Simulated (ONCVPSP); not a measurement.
**What one change does to a pseudopotential (Pa (Z = 91), ONCV)**

```json
{
  "Element": "protactinium",
  "Generator": "ONCVPSP 4.0.1",
  "Type": "optimised norm-conserving Vanderbilt (ONCV)",
  "Functional": "PBEsol",
  "Relativity": "fully relativistic",
  "Frozen core": "[Xe] 4f14 5d10",
  "Valence charge": "13",
  "Reference configuration": "5f1 6s2 6p6 6d2 7s2",
  "Partial waves": "6s+7s: rc 2.55 bohr, ncon 4, nbas 8, qcut 4.8 1/bohr, 2 projectors; 6p: rc 2.85 bohr, ncon 3, nbas 6, qcut 5.8 1/bohr, 3 projectors, debl 1.5 Ha; 6d: rc 3.65 bohr, ncon 5, nbas 9, qcut 4.1 1/bohr, 2 projectors, debl 0.4 Ha; 5f: rc 1.85 bohr, ncon 4, nbas 9, qcut 10.5 1/bohr, 2 projectors, debl 1 Ha",
  "Local potential": "polynomial inside 1.20 bohr (lpopt 5, dvloc0 0 Ha)",
  "Core correction": "none"
}
```

Open shells are filled in proportion to 2j + 1.

Change: p: rc 1.9.

Cutoffs: the cutoffs (Ha) at which the residual kinetic energy of the hardest occupied pseudo-wave falls to 1 and 0.1 mHa per electron; they do not see the model core or the augmentation charge, which bear on the density cutoff. Errors are all-electron minus pseudo energies relative to the spin-unpolarised reference configuration.

Question: How do hardness, ghosts and transferability respond?

Answer: The potential gets neither clearly harder nor softer (38 Ha and 43 Ha → 38 Ha and 43 Ha); both files keep a bound ghost (s); the lowest positive-energy flag moves from p3/2 at 9.9 eV to d5/2 at 28.0 eV; of the 4 tests that both files solve, the error grows in 1 and shrinks in 3 by more than 15 % and 0.3 meV (median size 32.6 → 27.9 meV).

| quantity | base | changed |
| --- | --- | --- |
| cutoff, loose | 38 Ha | 38 Ha |
| cutoff, tight | 43 Ha | 43 Ha |
| loose cutoff by channel | s 8.0 Ha, p 8.0 Ha, d 5.0 Ha, f 38 Ha | s 8.0 Ha, p 13 Ha, d 5.0 Ha, f 38 Ha |
| bound ghosts | s | s |
| GHOST(+) flags under 300 eV | p3/2 at 9.9 eV, d5/2 at 28.0 eV, d3/2 at 38.4 eV, p1/2 at 54.7 eV | d5/2 at 28.0 eV, p3/2 at 31.3 eV, d3/2 at 38.4 eV, p1/2 at 96.5 eV |
| error for 5f2 6s2 6p6 6d1 7s2, meV [ΔE -0.84 eV] | +24 | +1.2 |
| error for 5f2 6s2 6p6 6d1 7s1, meV [ΔE 5.80 eV] | +41 | +20 |
| error for 5f2 6s2 6p6 6d1 7s0, meV [ΔE 17.61 eV] | +61 | +47 |
| error for 5f2 6s2 6p6 6d0 7s2, meV [ΔE 4.58 eV] | -18 | -36 |
| s: phases at 2.59 bohr within 0.05 rad from the reference energy up to (Ha; the scan ends near 5) | 3.3 | 3.3 |
| d5/2: phases at 3.71 bohr within 0.05 rad from the reference energy up to (Ha; the scan ends near 5) | 1.0 | 1.0 |
| d3/2: phases at 3.71 bohr within 0.05 rad from the reference energy up to (Ha; the scan ends near 5) | 1.4 | 1.4 |
| f7/2: phases at 1.88 bohr within 0.05 rad from the reference energy up to (Ha; the scan ends near 5) | to the end of the scan | to the end of the scan |
| f5/2: phases at 1.88 bohr within 0.05 rad from the reference energy up to (Ha; the scan ends near 5) | to the end of the scan | to the end of the scan |

 A true bound ghost makes a file unfit for plane-wave use even where its test errors are small: the radial tests pick states by their node count and pass the ghost by.

Cost: of two timed runs behind this, the shorter took 9.2 s of wall time and the longer 10 s, on one thread (processor not recorded).
